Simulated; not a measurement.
The program was given this input:
Input:
```yaml
crystal:
  periodic: [false, false, false]
  atoms:
    - {symbol: Si, position_ang: [-0.00000000, -0.00000000, -0.55809941]}
    - {symbol: O, position_ang: [0.00000000, 0.00000000, 0.97667397]}
basis:
  gaussian:
    orbitals: 6-31G__.json
magnetization: {spin_polarized: true, initial_magnetization: 2}
correlation: {method: bccd_t}
```
The basis file holds 6-31G** in the JSON format of the Basis Set Exchange. The input sets the triplet, an excited state of SiO, whose ground state is a singlet. The run took as its reference a Hartree–Fock saddle point that lies above the lowest determinant found but has the lower coupled-cluster energy. The correlation energy counts from that reference.

Q: What is the computed coupled-cluster correlation energy (without the perturbative part) (BCCD(T)/6-31G**)?

A: -0.2455 Eh

Q: Estimate the total energy that BCCD(T)/6-31G** returns for this input.

A: -727.797416 Ry

Q: Estimate the number of basis functions that BCCD(T)/6-31G** returns for this input.

A: 34
